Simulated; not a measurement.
Reactions of AlClH7NSi2, SMILES `[SiH3][NH][AlH][SiH2]Cl`.

Computed with an electronic-structure code on PBE0-D4/def2-TZVP structures; ΔE is electronic, products minus reactants. CBS: MP2 limit from def2 TZ/QZ plus the TZ coupled-cluster correction, frozen cores. This one scheme is used for every species. DFT in def2-TZVPP. B3LYP here is the variant with VWN-RPA as its local correlation; programs differ in this. Elements past krypton have def2 core potentials. For Br, Te outer-core shells are correlated without core-valence functions, which leaves a few kJ/mol of doubt a bond. Scalar relativity is left out up to krypton. One conformer a species, not always the lowest.

```
                                                                                 reaction  ωB97M-V (kJ/mol)  CCSD/CBS(def2) (kJ/mol)  B3LYP-D4 (kJ/mol)  CCSD(T)/CBS(def2) (kJ/mol)
                   `[SiH3][NH][AlH][SiH2]Cl` + H₂Te → `[SiH3][NH][AlH][TeH]` + `[SiH3]Cl`              -115                     -120               -109                        -119
                 `[SiH3][NH][AlH][SiH2]Cl` + ethylene → `C=[CH][AlH][SiH2]Cl` + `N[SiH3]`               100                      102                102                         102
        `[SiH3][NH][AlH][SiH2]Cl` + `FC[SiH3]` → `[F][AlH][NH][SiH3]` + `[SiH3]C[SiH2]Cl`              -314                     -320               -301                        -319
                       `[SiH3][NH][AlH][SiH2]Cl` + CH₄ → `[CH3][AlH][SiH2]Cl` + `N[SiH3]`               114                      116                120                         118
           `[SiH3][NH][AlH][SiH2]Cl` + `N[SiH3]` → `[SiH3]N[SiH2]Cl` + `[AlH2][NH][SiH3]`               -75                      -72                -69                         -71
                               `[SiH3][NH][AlH][SiH2]Cl` → `[AlH2][NH][SiH3]` + `[SiH]Cl`               186                      196                192                         199
`[SiH3][NH][AlH][SiH2]Cl` + `C=C[SiH](F)Br` → `C=[CH][AlH][SiH2]Cl` + `F[SiH](Br)N[SiH3]`                28                       28                 30                          29
                         `[SiH3][NH][AlH][SiH2]Cl` + H–F → `[F][AlH][SiH2]Cl` + `N[SiH3]`               -78                      -78                -78                         -74
                     `[SiH3][NH][AlH][SiH2]Cl` + H₂O → `[OH][AlH][NH][SiH3]` + `[SiH3]Cl`              -138                     -135               -133                        -131
                            `[SiH3][NH][AlH][SiH2]Cl` + H₂ → `[AlH2][SiH2]Cl` + `N[SiH3]`                94                       92                 97                          98
```

Largest T1 diagnostic: 0.013, for `[SiH]Cl`.

Wall-clock times of runs on species here (2 to 12 atoms): PBE0-D4/def2-TZVPP single point (23 runs), 0.05 to 9.6 s each on 2 to 4 threads; B3LYP-D4/def2-TZVPP single point (23 runs), 0.1 to 16 s each on 2 to 4 threads; B97M-V/def2-TZVPP single point (20 runs), 0.15 to 20 s each on 2 to 4 threads; PBE0-D4/def2-TZVP relaxation (23 runs), 0.15 s to 7.7 min each on 2 to 4 threads, plus one NVIDIA H100 GPU for one of the runs; CCSD(T)/def2-TZVPP single point (23 runs), 0.1 s to 9.3 min each on 2 to 4 threads, plus one NVIDIA H100 GPU for one of the runs; PBE0-D4/def2-TZVP vibrational analysis (20 runs), 0.15 s to 5.8 min each on 2 to 4 threads, plus one NVIDIA H100 GPU for one of the runs. They ran on various AMD EPYC, Arm Neoverse and Intel Xeon processors (where recorded). Some hosts and some GPUs were shared, and the program was a development build.
